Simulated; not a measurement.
Consider the formal exchange of groups at a B–C bond: `C=C(O)B[SiH3]` + `OCOC[SiH3]` → `[SiH3]BOC[SiH3]` + `C=C(O)CO`.

Calculated with an electronic-structure code (gas phase, PBE0-D4/def2-TZVP geometries, no zero-point term in ΔE). CCSD(T)/CBS adds triple-zeta CCSD(T) − MP2 to the extrapolated MP2 energy (def2 sets, frozen cores). One conformer a species, not always the lowest.

```csv
level,ΔE (kJ/mol)
HF/def2-QZVPP,-136.1
SCS-MP2/def2-QZVPP,-139.6
```

(1) What does CCSD(T)/CBS give? (Best estimate.)

Largest T1 diagnostic among the species: 0.015.

Results:

(1) The program gave: -137.4 kJ/mol. The listed levels differ from it by 1.3, -2.2 kJ/mol.

From PBE to PBE0 (25 % exact exchange), in def2-TZVPP and without D4, ΔE moves by −3.7 kJ/mol.

CCSD(T)/CBS has its own doubt, a few kJ/mol and more with outer-core shells, so smaller differences from it don't rank the levels.

Wall-clock times of runs on species here: CCSD(T)/def2-TZVPP single point (4 runs), 2 to 18 min each. They ran on 4 threads of Arm Neoverse V1 or Arm Neoverse V2. Shared hosts; development build.
